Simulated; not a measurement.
Reaction (ligand exchange at a W–N bond): `[CH3][W]([NH2])(=[S])=[S]` + H–F → `[CH3][W]([F])(=[S])=[S]` + NH₃

Computed with an electronic-structure code on PBE0-D4/def2-TZVP structures; ΔE is electronic, products minus reactants. CBS: MP2 limit from def2 TZ/QZ plus the TZ coupled-cluster correction, frozen cores. This one scheme is used for every species. DFT in def2-TZVPP. def2 core potentials past Kr. For W outer-core shells are correlated without core-valence functions, which leaves a few kJ/mol of doubt a bond. One conformer a species, not always the lowest.

```
                    species  r2SCANh-D4 energy (Eh)
`[CH3][W]([NH2])(=[S])=[S]`              -959.47217
                        H–F              -100.44149
  `[CH3][W]([F])(=[S])=[S]`             -1003.38423
                        NH₃               -56.54572
```

(1) Work out ΔE.

(2) What do rigid-rotor, harmonic-oscillator terms from PBE0-D4/def2-TZVP frequencies (298.15 K, 1 bar) make of the CCSD(T)/CBS value? (An estimate is asked.)

Largest T1 diagnostic among the species: 0.022, so the coupled-cluster value is less sure than usual.

Answers

(1) ΔE = (-1003.38423) + (-56.54572) − (-959.47217) − (-100.44149) = -0.01629 Eh = -10.2 kcal/mol. CCSD(T)/CBS gives -6.6 kcal/mol.

(2) Computed: ΔZPE = +0.8 kcal/mol, ΔH = -5.9 kcal/mol, ΔS = 11 J/(mol·K), ΔG = -6.7 kcal/mol.

From PBE to PBE0 (25 % exact exchange), in def2-TZVPP and without D4, ΔE moves by +1.7 kcal/mol. At CCSD(T), def2-SVP lies −1.5 kcal/mol from the extrapolated value and def2-TZVPP −0.2 kcal/mol. The D4 term adds +1.9 kcal/mol with B3LYP and +1.1 kcal/mol with PBE0; it sums over pairs of atoms, weighted by their polarisabilities, and B3LYP, whose exchange is more repulsive, gets the larger term.

B3LYP here is the variant with VWN-RPA as its local correlation; programs differ in this.

Wall-clock times of runs on species here (2 to 10 atoms): PBE0-D4/def2-TZVPP single point (4 runs), 0.15 to 5.5 s each; r2SCANh-D4/def2-TZVPP single point (4 runs), 0.45 to 8.5 s each; CCSD(T)/def2-SVP single point (4 runs), 0.15 to 15 s each; PBE0-D4/def2-TZVP relaxation (4 runs), 0.76 to 41 s each; PBE0-D4/def2-TZVP vibrational analysis (4 runs), 1.2 s to 3.3 min each; CCSD(T)/def2-TZVPP single point (4 runs), 0.25 s to 6.1 min each. They ran on 2 to 4 threads of various AMD EPYC and Arm Neoverse processors (where recorded). Some hosts were shared with other jobs. The program was a development build.
